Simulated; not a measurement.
Initial-state core-level shifts of neutral lawrencium when its valence configuration changes from [Rn] 5f14 7s2 7p1. Method: Dirac Kohn-Sham, PBE, spin-unpolarised, spherical densities, finite nucleus; open shells are shared between the two j in proportion to 2j + 1; Fermi nuclear charge, rms radius 5.95 fm (estimated from 0.836 A^(1/3) + 0.57 fm); computed with a radial shooting solver on a logarithmic mesh with Libxc functionals. Shifts are changes of the shell-averaged eigenvalues in eV (positive: less bound); the change of the density at the nucleus, which sets a Mossbauer isomer shift, is in e/bohr^3, on a base of 1.574e+07.

| valence | 2s | 2p | 3d | 5d | density at nucleus |
|---|---|---|---|---|---|
| 5f14 6d1 7s2 | +2.490 | +2.489 | +2.477 | +2.512 | -114 |
| 5f12 7s2 7p3 | -19.449 | -19.412 | -20.226 | -18.838 | +1162 |
| 5f13 6d1 7s2 7p1 | -6.440 | -6.424 | -6.820 | -6.225 | +401 |
| 5f14 6d2 7s1 | +2.776 | +2.775 | +2.762 | +2.825 | -512 |
| 5f14 6d1 7s1 7p1 | +0.775 | +0.775 | +0.769 | +0.800 | -460 |
| 5f12 6d1 7s1 7p3 | -17.763 | -17.726 | -18.561 | -17.179 | +440 |
| 5f14 7s1 7p2 | -1.763 | -1.762 | -1.752 | -1.760 | -386 |
| 5f13.5 7s2 7p1.5 | -4.664 | -4.656 | -4.836 | -4.578 | +270 |
| 5f14 6d1 7s1.5 7p0.5 | +1.617 | +1.616 | +1.607 | +1.641 | -279 |

Timing: 10 timed runs behind this took 0.22 to 0.29 s of wall time each (median 0.26 s), on one thread (processor not recorded).
